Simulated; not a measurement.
Values are calculated unless marked as measured or tabulated.
All-electron atom: the rutherfordium ion Rf2+ in [Rn] 5f14 7s2.

Code: a radial shooting solver on a logarithmic mesh with Libxc functionals. Model: Dirac Kohn-Sham, revPBE, spin-unpolarised, spherical densities, finite nucleus; Fermi nuclear charge, rms radius 5.95 fm (estimated from 0.836 A^(1/3) + 0.57 fm).

Energy parts (eV):
part                       energy
total                 -1053434.20
kinetic                1397493.73
electron-nucleus      -2817617.47
Hartree                 383176.38
exchange-correlation    -16486.84

Orbitals (lengths in bohr, moments of r in powers of bohr):
orbital  occ.  eigenvalue (eV)      <r^2>      <r>
1s1/2       2        -157142.7  0.0001814  0.01125
2s1/2       2        -30844.29   0.002613  0.04625
2p1/2       2        -29933.47   0.001736  0.03662
2p3/2       4        -22742.17   0.002888  0.04863
3s1/2       2        -8092.787    0.01705   0.1214
3p1/2       2        -7660.860    0.01506   0.1130
3p3/2       4        -5951.865    0.02105   0.1344
3d3/2       4        -5274.912    0.01555   0.1151
3d5/2       6        -4957.442    0.01710   0.1211
4s1/2       2        -2218.144    0.07726   0.2612
4p1/2       2        -2013.177    0.07571   0.2575
4p3/2       4        -1541.177     0.1007   0.2977
4d3/2       4        -1219.594    0.09709   0.2903
4d5/2       6        -1137.916     0.1045   0.3016
4f5/2       6        -714.2935    0.09257   0.2826
4f7/2       8        -691.0861    0.09592   0.2879
5s1/2       2        -538.8697     0.3098   0.5261
5p1/2       2        -451.7553     0.3269   0.5392
5p3/2       4        -325.4096     0.4351   0.6224
5d3/2       4        -198.2553     0.5148   0.6733
5d5/2       6        -179.8071     0.5579   0.7009
5f5/2       6         -37.5043      1.024   0.9242
5f7/2       8         -34.5093      1.091   0.9526
6s1/2       2         -95.2850      1.457    1.142
6p1/2       2         -68.0521      1.766    1.254
6p3/2       4         -47.2566      2.578    1.514
7s1/2       2         -20.1571      8.985    2.839

The highest occupied level is 7s1/2 at -20.157 eV. The density falls to 0.001 e/bohr^3 at r = 4.26 bohr.

The calculation behind this needed 0.27 s (wall time) on one thread (processor not recorded).
